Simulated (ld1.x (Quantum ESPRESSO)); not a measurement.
# Before and after: TM potential for polonium (Po)

```json
{
  "Element": "Po",
  "Generator": "ld1.x (Quantum ESPRESSO) 7.5",
  "Type": "norm-conserving Troullier–Martins (Kleinman–Bylander form)",
  "Functional": "PBE",
  "Relativity": "fully relativistic",
  "Frozen core": "[Xe] 4f14 5d10",
  "Valence charge": "6",
  "Reference configuration": "6s2 6p4",
  "Partial waves": "6s (bound): rc 1.55 bohr; 6p (bound): rc 1.65 bohr; 6d channel at 0.4 Ry: rc 1.75 bohr",
  "Local potential": "all-electron potential smoothed inside 1.55 bohr (lloc = -2)",
  "Core correction": "none"
}
```

Open shells are filled in proportion to 2j + 1 (rel_dist='average').

All-electron outer shells of the reference configuration (PBE, scalar-relativistic, ld1.x):

| shell | level (eV) | outermost node (bohr) | outermost maximum (bohr) |
| --- | --- | --- | --- |
| 5p | -106.19 | 0.47 | 0.83 |
| 5d | -33.23 | 0.50 | 0.99 |
| 6s | -16.91 | 0.96 | 1.79 |
| 6p | -5.62 | 1.11 | 2.30 |

Change: all radii scaled by about 1.10 (s 1.70, p 1.82, d 1.92 bohr); local potential all-electron potential smoothed inside 1.70 bohr (lloc = -2).

Cutoffs: the cutoffs (Ry, on a coarse ladder) from which the occupation-weighted sum of valence levels, in a spherical-Bessel basis at the reference potential, stays within 10 and 1 mRy of its value at 400 Ry; they do not see the model core or the augmentation charge, which bear on the density cutoff. Errors are all-electron minus pseudo energies relative to the spin-unpolarised reference configuration.

Problem. How do hardness, ghosts and transferability respond?

Solution. The potential gets softer (100 Ry and 160 Ry → 35 Ry and 90 Ry); the bound ghosts move from d, s to d; of the 7 tests that both files solve, the error grows in 0 and shrinks in 7 by more than 15 % and 0.3 meV (median size 139.5 → 29.2 meV). A larger radius leaves more room for a smooth pseudo-wave, so fewer plane waves are needed. That the errors move this way runs against the usual rule that smaller radii transfer better.

| quantity | base | changed |
| --- | --- | --- |
| cutoff, loose | 100 Ry | 35 Ry |
| cutoff, tight | 160 Ry | 90 Ry |
| loose cutoff by channel (10 mRy a level) | s 30 Ry, p 70 Ry | s 25 Ry, p 30 Ry |
| bound ghosts | d3/2, d5/2, s | d3/2, d5/2 |
| error for 6s2 6p3, meV [ΔE 9.39 eV] | +19 | +5.0 |
| error for 6s2 6p2, meV [ΔE 26.58 eV] | +140 | +20 |
| error for 6s2 6p1, meV [ΔE 52.33 eV] | +494 | +48 |
| error for 6s2 6p3.5, meV [ΔE 3.77 eV] | +3.7 | +1.2 |
| error for 6s2 6p0, meV [ΔE 87.21 eV] | +1344 | +123 |
| error for 6s1 6p4, meV [ΔE 21.25 eV] | +171 | +49 |
| error for 6s1 6p5, meV [ΔE 11.17 eV] | +88 | +29 |

 A true bound ghost makes a file unfit for plane-wave use even where its test errors are small: the radial tests pick states by their node count and pass the ghost by.

Time and hardware: of two timed runs behind this, the shorter took 3.9 s of wall time and the longer 5.6 s, on one thread (processor not recorded).
